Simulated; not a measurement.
The numbers below are computed, except where a source is named.
At, configuration [Xe] 4f14 5d9 6s2 6p5 7p1 (not the ground configuration). Code: a radial shooting solver on a logarithmic mesh with Libxc functionals. Model: scalar-relativistic Kohn-Sham, PBE, spin-polarised, spherical densities, point nucleus; open shells are filled with parallel spins first (spin-orbit coupling, left out, can overturn this in heavy ions).

Unscreened Slater integrals over Kohn-Sham orbitals (eV). They are taken over the spin-up orbitals.

\begin{tabular}{lr}
integral & value \\ \hline
F0(7p,7p) & 3.0330 \\
F2(7p,7p) & 1.6987 \\
F0(7p,6p) & 3.8137 \\
F2(7p,6p) & 0.66741 \\
G0(7p,6p) & 0.10652 \\
G2(7p,6p) & 0.14106 \\
F0(7p,6s) & 3.8589 \\
G1(7p,6s) & 0.18873 \\
F0(7p,5d) & 3.9210 \\
F2(7p,5d) & 0.26978 \\
G1(7p,5d) & 0.057933 \\
G3(7p,5d) & 0.055231 \\
F0(6p,6p) & 10.304 \\
F2(6p,6p) & 5.5965 \\
F0(6p,6s) & 11.393 \\
G1(6p,6s) & 7.0212 \\
F0(6p,5d) & 12.696 \\
F2(6p,5d) & 4.0400 \\
G1(6p,5d) & 1.3647 \\
G3(6p,5d) & 1.2224 \\
F0(6s,6s) & 13.081 \\
F0(6s,5d) & 15.473 \\
G2(6s,5d) & 2.9445 \\
F0(5d,5d) & 22.232 \\
F2(5d,5d) & 11.745 \\
F4(5d,5d) & 7.9237 \\
\end{tabular}

Derived for the open shells (J is the average intra-shell exchange parameter used in DFT+U). 5d: Racah B = F2/49 - 5 F4/441 = 0.1499 eV, C = 35 F4/441 = 0.6289 eV, C/B = 4.20, F4/F2 = 0.675, J = (F2 + F4)/14 = 1.405 eV. 6p: J = F2/5 = 1.119 eV. 7p: J = F2/5 = 0.3397 eV.

Timing: the calculation behind this took 0.41 s on one thread (processor not recorded).
